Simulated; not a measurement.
Values are calculated unless marked as measured or tabulated.
Ionisation of the thorium ion Th+, [Rn] 6d1 7s2, to Th2+, [Rn] 5f1 6d1, under several functionals. Dirac Kohn-Sham, spin-unpolarised, spherical densities, point nucleus; open shells are shared between the two j in proportion to 2j + 1; a radial shooting solver on a logarithmic mesh with Libxc functionals. Known Delta-SCF values: LDA (Slater exchange, Perdew-Zunger correlation) 12.490 eV. What does RPBE give, and what is its highest occupied eigenvalue?

Answer. 12.004 eV by Delta-SCF; the 6d5/2 eigenvalue is -9.193 eV. NIST: 12.1 eV (measured).

Beside tabulated values, note that spin-unpolarised runs miss the spin-polarisation part of the exchange energy of open shells.

Timing: 8 timed runs behind this took 0.28 to 0.31 s of wall time each (median 0.3 s), on one thread (processor not recorded).
